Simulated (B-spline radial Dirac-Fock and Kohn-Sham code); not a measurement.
## Form factor and incoherent scattering function of Es⁺

System: the Es⁺ ion, [Rn] 5f11 7p1 (an excited configuration).

Input file task.json (cfg lists n, l and occupation; rrms is the nuclear radius in fm):

```json
{"items": [{
  "Z": 99,
  "q": 1,
  "cfg": [[1, 0, 2], [2, 0, 2], [2, 1, 6], [3, 0, 2], [3, 1, 6], [3, 2, 10], [4, 0, 2], [4, 1, 6], [4, 2, 10], [4, 3, 14], [5, 0, 2], [5, 1, 6], [5, 2, 10], [5, 3, 11], [6, 0, 2], [6, 1, 6], [7, 1, 1]],
  "A": 252,
  "rrms": 5.8505,
  "do": ["scatter"],
  "s": [0.0, 0.05, 0.1, 0.15, 0.2, 0.25, 0.3, 0.35, 0.4, 0.45, 0.5, 0.6, 0.7, 0.8, 0.9, 1.0, 1.1, 1.2, 1.4, 1.6, 1.8, 2.0, 2.5, 3.0, 3.5, 4.0, 5.0, 6.0],
  "pz": [0, 0.1, 0.2, 0.3, 0.4, 0.5, 0.6, 0.8, 1.0, 1.2, 1.4, 1.6, 1.8, 2.0, 2.5, 3.0, 4.0, 5.0, 7.0, 10.0, 15.0, 20.0, 30.0, 40.0, 60.0, 100.0],
  "hv_scatter": [1000, 8047.8, 17479.3, 20000, 50000, 100000, 200000, 1000000]
}]}
```

Command: `python xray_run.py task.json out`

Method: Dirac-Fock densities. Computed with a radial atomic solver. f₀ is the Fourier transform of the spherical electron density, S the Waller-Hartree incoherent function, and s = sin θ/λ. The electron scattering factor follows from the Mott-Bethe formula f_e = 0.023934 Å⁻¹·(Z − f₀)/s².

```csv
s (Å⁻¹),f₀,S,f_e (Å)
0,98.000,0.000,–
0.05,96.613,1.753,22.855
0.1,93.390,4.805,13.428
0.15,89.313,8.153,10.305
0.2,84.679,11.404,8.569
0.25,79.816,14.356,7.347
0.3,75.064,17.098,6.365
0.35,70.632,19.713,5.543
0.4,66.599,22.213,4.847
0.45,62.967,24.583,4.259
0.5,59.697,26.823,3.763
0.6,54.052,30.979,2.988
0.7,49.332,34.800,2.426
0.8,45.312,38.325,2.008
0.9,41.843,41.585,1.689
1,38.813,44.617,1.441
1.1,36.128,47.435,1.244
1.2,33.711,50.023,1.085
1.4,29.455,54.457,0.849
1.6,25.781,58.022,0.685
1.8,22.630,61.014,0.564
2,20.016,63.673,0.473
2.5,15.655,69.504,0.319
3,13.301,74.390,0.228
3.5,11.626,78.256,0.171
4,10.073,81.196,0.133
5,7.409,85.290,0.088
6,5.775,88.101,0.062
```

f₀ starts at the number of electrons, 98, and has fallen to half at s ≈ 0.71 Å⁻¹. The sum of ⟨r²⟩ over the electrons is 82.12 bohr². For an ion f_e diverges as s goes to zero, because of the net charge.
